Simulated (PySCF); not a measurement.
Isomers of C6H14P2.

All values: PBE0/pcSseg-1 (PySCF) at GFN2-xTB geometries, gas phase, one conformer each. Dipoles and anisotropies that the point group forbids are given as zero.

Task: Rank by the lowest Hirshfeld charge on any atom, lowest value first.
A. `[CH3:1][P:2]1[CH2:3][CH2:4][P:5]([CH3:6])[CH2:7][CH2:8]1` with C1–P2–C3–C4 164°, P2–C3–C4–P5 -73°, C3–C4–P5–C6 164°, C4–P5–C7–C8 -65°
B. `[CH2:1]=[P@:2]([CH3:3])(/[CH:4]=[CH:5]/[CH3:6])[CH2:7][PH2:8]` with C1–P2–C4–C5 93°, C1–P2–C7–P8 -41°, P2–C7–P8–H 87° and 180°
C. `[PH2:1][P:2]1[CH2:3][CH2:4][CH2:5][CH2:6][CH2:7][CH2:8]1` with H–P1–P2–C3 -83° and -175°, P1–P2–C3–C4 -174°, P2–C3–C4–C5 60°, C3–C4–C5–C6 -71°, C4–C5–C6–C7 100°
D. `[CH2:1]=[P:2]1([CH3:3])[CH2:4][CH2:5][PH:6][CH2:7][CH2:8]1` with C1–P2–C4–C5 -163°, P2–C4–C5–P6 59°, C4–C5–P6–C7 -56°, C5–P6–C7–C8 56°
E. `[CH2:1]=[CH:2][CH2:3][P@:4]([CH3:5])([PH2:6])=[CH:7][CH3:8]` with C1–C2–C3–P4 -97°, C2–C3–P4–C5 171°, C3–P4–P6–H -179° and -87°

Result: D (-0.340 e), B (-0.321 e), E (-0.224 e), A (-0.167 e), C (-0.117 e).

Task: Rank by LUMO energy, highest first.
A. `[CH3:1][CH2:2]/[C:3]([CH3:4])=[P:5]\[P:6]([CH3:7])[CH3:8]` with C1–C2–C3–C4 93°, C3–P5–P6–C7 -108°
B. `[CH3:1][P:2]1[CH2:3][CH2:4][P:5]([CH3:6])[CH2:7][CH2:8]1` with C1–P2–C3–C4 164°, P2–C3–C4–P5 -73°, C3–C4–P5–C6 164°, C4–P5–C7–C8 -65°
C. `[PH2:1][P:2]1[CH2:3][CH2:4][CH2:5][CH2:6][CH2:7][CH2:8]1` with H–P1–P2–C3 -83° and -175°, P1–P2–C3–C4 -174°, P2–C3–C4–C5 60°, C3–C4–C5–C6 -71°, C4–C5–C6–C7 100°
D. `[PH2:1][CH2:2][CH2:3][PH:4][CH:5]1[CH2:6][CH2:7][CH2:8]1` with H–P1–C2–C3 -45° and 47°, P1–C2–C3–P4 -176°, C2–C3–P4–C5 -78°, C3–P4–C5–C6 -56°, P4–C5–C6–C7 -133°, C5–C6–C7–C8 13°, C6–C7–C8–C5 -13°, P4–C5–C8–C7 136°
E. `[CH2:1]=[CH:2][CH2:3][P@:4]([CH3:5])([PH2:6])=[CH:7][CH3:8]` with C1–C2–C3–P4 -97°, C2–C3–P4–C5 171°, C3–P4–P6–H -179° and -87°
F. `[CH3:1][P:2]([CH2:3][CH2:4][PH2:5])[CH:6]1[CH2:7][CH2:8]1` with C1–P2–C3–C4 78°, P2–C3–C4–P5 178°, C3–C4–P5–H -46° and 46°, C1–P2–C6–C7 -164°

Result: B (1.00 eV), F (0.58 eV), D (0.46 eV), C (0.29 eV), E (-0.17 eV), A (-1.40 eV).

Task: Rank by the highest IAO charge on any atom, highest value first.
A. `[PH2:1][P:2]1[CH2:3][CH2:4][CH2:5][CH2:6][CH2:7][CH2:8]1` with H–P1–P2–C3 -83° and -175°, P1–P2–C3–C4 -174°, P2–C3–C4–C5 60°, C3–C4–C5–C6 -71°, C4–C5–C6–C7 100°
B. `[CH2:1]=[CH:2][CH2:3][P@:4]([CH3:5])([PH2:6])=[CH:7][CH3:8]` with C1–C2–C3–P4 -97°, C2–C3–P4–C5 171°, C3–P4–P6–H -179° and -87°
C. `[CH2:1]=[P@:2]([CH3:3])(/[CH:4]=[CH:5]/[CH3:6])[CH2:7][PH2:8]` with C1–P2–C4–C5 93°, C1–P2–C7–P8 -41°, P2–C7–P8–H 87° and 180°
D. `[CH3:1][P:2]([CH2:3][CH2:4][PH2:5])[CH:6]1[CH2:7][CH2:8]1` with C1–P2–C3–C4 78°, P2–C3–C4–P5 178°, C3–C4–P5–H -46° and 46°, C1–P2–C6–C7 -164°
E. `[CH2:1]=[P@@:2]([PH2:3])([CH2:4][CH3:5])[CH:6]1[CH2:7][CH2:8]1` with C1–P2–P3–H -68° and 25°, C1–P2–C4–C5 -175°, C1–P2–C6–C7 13°
F. `[PH2:1][CH2:2][CH2:3][PH:4][CH:5]1[CH2:6][CH2:7][CH2:8]1` with H–P1–C2–C3 -45° and 47°, P1–C2–C3–P4 -176°, C2–C3–P4–C5 -78°, C3–P4–C5–C6 -56°, P4–C5–C6–C7 -133°, C5–C6–C7–C8 13°, C6–C7–C8–C5 -13°, P4–C5–C8–C7 136°

Result: C (+1.211 e), E (+0.988 e), B (+0.962 e), D (+0.493 e), F (+0.321 e), A (+0.296 e).

All values together:

```json
{"SMILES": "CP1CCP(C)CC1", "μ (D)": "0.00", "HOMO (eV)": "-6.43", "LUMO (eV)": "1.00", "lowest IAO charge (e)": "-0.610 (C)", "highest IAO charge (e)": "+0.482 (P)", "lowest Hirshfeld charge (e)": "-0.167 (C)", "highest Hirshfeld charge (e)": "+0.142 (P)"}
{"SMILES": "CC/C(C)=P\\P(C)C", "μ (D)": "0.94", "HOMO (eV)": "-6.15", "LUMO (eV)": "-1.40", "lowest IAO charge (e)": "-0.603 (C)", "highest IAO charge (e)": "+0.301 (P)", "lowest Hirshfeld charge (e)": "-0.171 (C)", "highest Hirshfeld charge (e)": "+0.116 (P)"}
{"SMILES": "C=CC[P@](C)(P)=CC", "μ (D)": "0.89", "HOMO (eV)": "-4.92", "LUMO (eV)": "-0.17", "lowest IAO charge (e)": "-0.666 (C)", "highest IAO charge (e)": "+0.962 (P)", "lowest Hirshfeld charge (e)": "-0.224 (C)", "highest Hirshfeld charge (e)": "+0.311 (P)"}
{"SMILES": "PP1CCCCCC1", "μ (D)": "1.04", "HOMO (eV)": "-6.22", "LUMO (eV)": "0.29", "lowest IAO charge (e)": "-0.435 (C)", "highest IAO charge (e)": "+0.296 (P)", "lowest Hirshfeld charge (e)": "-0.117 (C)", "highest Hirshfeld charge (e)": "+0.101 (P)"}
{"SMILES": "C=[P@@](P)(CC)C1CC1", "μ (D)": "2.58", "HOMO (eV)": "-5.35", "LUMO (eV)": "0.16", "lowest IAO charge (e)": "-0.911 (C)", "highest IAO charge (e)": "+0.988 (P)", "lowest Hirshfeld charge (e)": "-0.323 (C)", "highest Hirshfeld charge (e)": "+0.318 (P)"}
{"SMILES": "C=CC[P@](=C)(P)CC", "μ (D)": "2.23", "HOMO (eV)": "-5.21", "LUMO (eV)": "-0.42", "lowest IAO charge (e)": "-0.907 (C)", "highest IAO charge (e)": "+0.965 (P)", "lowest Hirshfeld charge (e)": "-0.317 (C)", "highest Hirshfeld charge (e)": "+0.320 (P)"}
{"SMILES": "C=CCP(C)P(C)C", "μ (D)": "0.37", "HOMO (eV)": "-6.09", "LUMO (eV)": "-0.03", "lowest IAO charge (e)": "-0.608 (C)", "highest IAO charge (e)": "+0.311 (P)", "lowest Hirshfeld charge (e)": "-0.172 (C)", "highest Hirshfeld charge (e)": "+0.103 (P)"}
{"SMILES": "C=[P@](C)(/C=C/C)CP", "μ (D)": "4.11", "HOMO (eV)": "-5.17", "LUMO (eV)": "-0.46", "lowest IAO charge (e)": "-0.919 (C)", "highest IAO charge (e)": "+1.211 (P)", "lowest Hirshfeld charge (e)": "-0.321 (C)", "highest Hirshfeld charge (e)": "+0.362 (P)"}
{"SMILES": "C=C(C)P(CC)CP", "μ (D)": "1.48", "HOMO (eV)": "-6.67", "LUMO (eV)": "-0.19", "lowest IAO charge (e)": "-0.619 (C)", "highest IAO charge (e)": "+0.479 (P)", "lowest Hirshfeld charge (e)": "-0.161 (C)", "highest Hirshfeld charge (e)": "+0.149 (P)"}
{"SMILES": "C=P1(C)CCPCC1", "μ (D)": "2.73", "HOMO (eV)": "-5.18", "LUMO (eV)": "0.76", "lowest IAO charge (e)": "-0.933 (C)", "highest IAO charge (e)": "+1.178 (P)", "lowest Hirshfeld charge (e)": "-0.340 (C)", "highest Hirshfeld charge (e)": "+0.370 (P)"}
{"SMILES": "CP(CCP)C1CC1", "μ (D)": "1.88", "HOMO (eV)": "-6.65", "LUMO (eV)": "0.58", "lowest IAO charge (e)": "-0.611 (C)", "highest IAO charge (e)": "+0.493 (P)", "lowest Hirshfeld charge (e)": "-0.169 (C)", "highest Hirshfeld charge (e)": "+0.158 (P)"}
{"SMILES": "PCCPC1CCC1", "μ (D)": "1.73", "HOMO (eV)": "-6.74", "LUMO (eV)": "0.46", "lowest IAO charge (e)": "-0.424 (C)", "highest IAO charge (e)": "+0.321 (P)", "lowest Hirshfeld charge (e)": "-0.115 (C)", "highest Hirshfeld charge (e)": "+0.097 (P)"}
```

Conformers: `[CH3:1][P:2]1[CH2:3][CH2:4][P:5]([CH3:6])[CH2:7][CH2:8]1` with C1–P2–C3–C4 164°, P2–C3–C4–P5 -73°, C3–C4–P5–C6 164°, C4–P5–C7–C8 -65°; `[CH3:1][CH2:2]/[C:3]([CH3:4])=[P:5]\[P:6]([CH3:7])[CH3:8]` with C1–C2–C3–C4 93°, C3–P5–P6–C7 -108°; `[CH2:1]=[CH:2][CH2:3][P@:4]([CH3:5])([PH2:6])=[CH:7][CH3:8]` with C1–C2–C3–P4 -97°, C2–C3–P4–C5 171°, C3–P4–P6–H -179° and -87°; `[PH2:1][P:2]1[CH2:3][CH2:4][CH2:5][CH2:6][CH2:7][CH2:8]1` with H–P1–P2–C3 -83° and -175°, P1–P2–C3–C4 -174°, P2–C3–C4–C5 60°, C3–C4–C5–C6 -71°, C4–C5–C6–C7 100°; `[CH2:1]=[P@@:2]([PH2:3])([CH2:4][CH3:5])[CH:6]1[CH2:7][CH2:8]1` with C1–P2–P3–H -68° and 25°, C1–P2–C4–C5 -175°, C1–P2–C6–C7 13°; `[CH2:1]=[CH:2][CH2:3][P@:4](=[CH2:5])([PH2:6])[CH2:7][CH3:8]` with C1–C2–C3–P4 -101°, C2–C3–P4–C5 161°, C3–P4–P6–H 66° and 158°, C3–P4–C7–C8 162°; `[CH2:1]=[CH:2][CH2:3][P:4]([CH3:5])[P:6]([CH3:7])[CH3:8]` with C1–C2–C3–P4 -111°, C2–C3–P4–C5 73°, C3–P4–P6–C7 83°; `[CH2:1]=[P@:2]([CH3:3])(/[CH:4]=[CH:5]/[CH3:6])[CH2:7][PH2:8]` with C1–P2–C4–C5 93°, C1–P2–C7–P8 -41°, P2–C7–P8–H 87° and 180°; `[CH2:1]=[C:2]([CH3:3])[P:4]([CH2:5][CH3:6])[CH2:7][PH2:8]` with C1–C2–P4–C5 123°, C2–P4–C5–C6 -69°, C2–P4–C7–P8 58°, P4–C7–P8–H 64° and 157°; `[CH2:1]=[P:2]1([CH3:3])[CH2:4][CH2:5][PH:6][CH2:7][CH2:8]1` with C1–P2–C4–C5 -163°, P2–C4–C5–P6 59°, C4–C5–P6–C7 -56°, C5–P6–C7–C8 56°; `[CH3:1][P:2]([CH2:3][CH2:4][PH2:5])[CH:6]1[CH2:7][CH2:8]1` with C1–P2–C3–C4 78°, P2–C3–C4–P5 178°, C3–C4–P5–H -46° and 46°, C1–P2–C6–C7 -164°; `[PH2:1][CH2:2][CH2:3][PH:4][CH:5]1[CH2:6][CH2:7][CH2:8]1` with H–P1–C2–C3 -45° and 47°, P1–C2–C3–P4 -176°, C2–C3–P4–C5 -78°, C3–P4–C5–C6 -56°, P4–C5–C6–C7 -133°, C5–C6–C7–C8 13°, C6–C7–C8–C5 -13°, P4–C5–C8–C7 136°.

Run times: 12 timed runs behind this (PBE0/pcSseg-1 NMR shielding; inputs of 22 atoms) needed 44 s to 2.7 min of wall time each (median 68 s), on one thread of various Arm Neoverse and Intel Xeon processors (where recorded). Some hosts were shared with other jobs.
